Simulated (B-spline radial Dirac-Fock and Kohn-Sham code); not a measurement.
**Conversion-electron coefficients: At, 500 keV**

Z = 85 (astatine), transition energy 500 keV. Calculated with a radial atomic solver, using a Dirac-Hartree-Slater potential of the neutral atom with a Latter tail (no hole, which puts coefficients of high multipoles low close above an edge), finite nucleus with surface currents. Subshells that would emit electrons below 1 keV are left out.

Input of the calculation (task.json; shells as n, l, electrons):

```json
{"items": [{
  "Z": 85,
  "q": 0,
  "cfg": [[1, 0, 2], [2, 0, 2], [2, 1, 6], [3, 0, 2], [3, 1, 6], [3, 2, 10], [4, 0, 2], [4, 1, 6], [4, 2, 10], [4, 3, 14], [5, 0, 2], [5, 1, 6], [5, 2, 10], [6, 0, 2], [6, 1, 5]],
  "A": 210,
  "rrms": 5.5391,
  "do": "conversion",
  "gamma": [500],
  "edges": {"K": 95730.0, "L1": 17493.0, "L2": 16785.0, "L3": 14214.0, "M1": 4317.0, "M2": 4008.0, "M3": 3426.0, "M4": 2909.0, "M5": 2787.0, "N1": 1042.0, "N2": 886.0, "N3": 740.0, "N4": 533.0, "N5": 507.0, "N6": 210.0, "N7": 210.0, "O1": 195.0, "O2": 148.0, "O3": 115.0}
}]}
```

Launch: `python xray2_run.py task.json out`

```csv
subshell,electron energy (keV),E2,M1,M2,M3,M5
K,404.27,0.0229,0.113,0.306,0.678,3.23
L1,482.51,0.00357,0.0179,0.0583,0.161,1.21
L2,483.21,0.00345,0.00192,0.00869,0.0335,0.406
L3,485.79,0.00118,0.000113,0.00221,0.0253,0.825
M1,495.68,0.000841,0.00419,0.0141,0.0401,0.324
M2,495.99,0.000908,0.000504,0.00232,0.00910,0.115
M3,496.57,0.000323,3.04e-05,0.000620,0.00732,0.253
M4,497.09,3.68e-06,5.12e-07,9.01e-06,0.000121,0.00673
M5,497.21,2.14e-06,4.23e-07,1.33e-06,1.87e-05,0.00465
total,,0.0339,0.140,0.398,0.973,6.61
```

Q: For a pure M2 transition, what fraction of decays emits a photon?

A: 1/(1 + α) = 0.715 with the total α = 0.398; the total includes the outer subshells that are not listed.
